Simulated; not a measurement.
Al11+, 2 electrons, occupied as [He].

Calculated with a radial shooting solver on a logarithmic mesh with Libxc functionals: scalar-relativistic Kohn-Sham, PBE, spin-unpolarised, spherical densities, point nucleus.

Energy parts (eV):
| part | energy |
|---|---|
| total | -4387.441 |
| kinetic | 4405.377 |
| electron-nucleus | -9011.055 |
| Hartree | 430.771 |
| exchange-correlation | -212.534 |

Orbitals (lengths in bohr, moments of r in powers of bohr):
orbital  occ.  eigenvalue (eV)    <r^2>
1s          2        -2007.591  0.01892

The highest occupied level is 1s at -2007.6 eV. For comparison, the ionisation energy in NIST's Atomic Spectra Database is 2086.0 eV (theoretical). In exact Kohn-Sham theory the highest level is minus the ionisation energy, but local and semilocal functionals leave it too shallow, through self-interaction and a potential that decays too fast; potentials with the right tail come closer. Summed over all electrons, <r^2> = 0.03784 bohr^2, which gives a Langevin (diamagnetic) susceptibility term of -0.03 x 10^-6 cm^3/mol.

Cost: the calculation behind this took 0.02 s of wall time on one thread (processor not recorded).
